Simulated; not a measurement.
The same group exchange along the group B, Al, Ga, In.

Program: an electronic-structure code. Geometries: PBE0-D4/def2-TZVP. ΔE: electronic, gas phase. CCSD(T)/CBS adds triple-zeta CCSD(T) − MP2 to the extrapolated MP2 energy (def2 sets, frozen cores). This one scheme is used for every species. Functionals use def2-TZVPP. def2 core potentials past Kr. For Ga, In outer-core shells are correlated without core-valence functions, which leaves a few kJ/mol of doubt a bond. Scalar relativity is left out up to krypton. Each species was taken in one conformer, which may not be the lowest.

```tsv
reaction	CCSD(T)/def2-SVP (kcal/mol)	RPA@PBE/def2-TZVPP (kcal/mol)	B97M-V (kcal/mol)	HF/CBS(def2) (kcal/mol)
`CNB(F)F` + `CC` → `CCB(F)F` + CH₃NH₂	30.1	26.5	27.3	29.0
`C[NH][Al]([F])[F]` + `CC` → `C[CH2][Al]([F])[F]` + CH₃NH₂	24.2	23.1	23.1	25.6
`C[NH][Ga]([F])[F]` + `CC` → `C[CH2][Ga]([F])[F]` + CH₃NH₂	13.7	10.5	9.5	12.8
`C[NH][In]([F])[F]` + `CC` → `C[CH2][In]([F])[F]` + CH₃NH₂	5.0	2.8	2.8	4.3
```

Problem. Give the CCSD(T)/CBS values in the same order. (Best estimate.)

Solution. The program gave: 27.0, 23.1, 9.4, 2.7 kcal/mol.

Largest T1 diagnostic: 0.016, for `C[NH][In]([F])[F]`.

Wall times of runs on species here (7 to 10 atoms): PBE0-D4/def2-TZVPP single point (10 runs), 0.65 to 5 s each; PBE0-D4/def2-TZVP vibrational analysis (10 runs), 20 s to 3.8 min each. They ran on 2 to 4 threads of Arm Neoverse V1 or Arm Neoverse V2 (where recorded). Some hosts were shared with other jobs. The program was a development build.
